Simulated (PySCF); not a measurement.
The second ionisation energy along the noble gases

Calculated with PySCF 2.14 from differences of total energies of unrestricted determinants, without spin-orbit coupling. Values in eV. The last column holds reference values (NIST; (s) semi-empirical, (t) theoretical, else measured). Unmarked ones compare directly (S terms, centres of terms, or small fine structure); those marked * lie between the lowest fine-structure levels and include a spin-orbit shift.

```csv
element,configurations,UHF,LDA,PBE,PBE0,SCS-MP2 (valence),SCS-MP2 (valence and next inner shell),reference
"He (x2c-QZVPPall, spin-free X2C)",1s1 → no electrons,54.421,52.836,54.253,54.333,n/a,n/a,54.418 (t)
"Ne (x2c-QZVPPall, spin-free X2C)",[He] 2s2 2p5 → [He] 2s2 2p4,39.259,41.424,41.124,40.990,40.861,40.868,40.963 *
"Ar (x2c-QZVPPall, spin-free X2C)",[Ne] 3s2 3p5 → [Ne] 3s2 3p4,26.354,27.814,27.576,27.590,27.485,27.500,27.630 *
"Kr (x2c-QZVPPall, spin-free X2C)",[Ar] 3d10 4s2 4p5 → [Ar] 3d10 4s2 4p4,23.227,24.622,24.304,24.342,24.202,24.284,24.360 *
"Xe (x2c-QZVPPall, spin-free X2C)",[Kr] 4d10 5s2 5p5 → [Kr] 4d10 5s2 5p4,20.070,21.395,21.065,21.112,20.934,21.060,20.975 (s) *
"Rn (x2c-QZVPPall, spin-free X2C)",[Xe] 4f14 5d10 6s2 6p5 → [Xe] 4f14 5d10 6s2 6p4,18.839,20.176,19.824,19.865,19.652,19.801,18.99 ± 0.06 (t) *
```

For a one-electron ion UHF is exact up to the basis, with infinite nuclear mass and no QED.

For Rn a determinant mixes LS terms or the coupling is close to jj, so these rows are model values.

"Valence" correlates the outer s and p shells and, in groups 3 to 12 and the f block, the outer d or f shell, open or full, or the next shell where the ion has no valence electron left; the wider scheme adds the next inner shell.
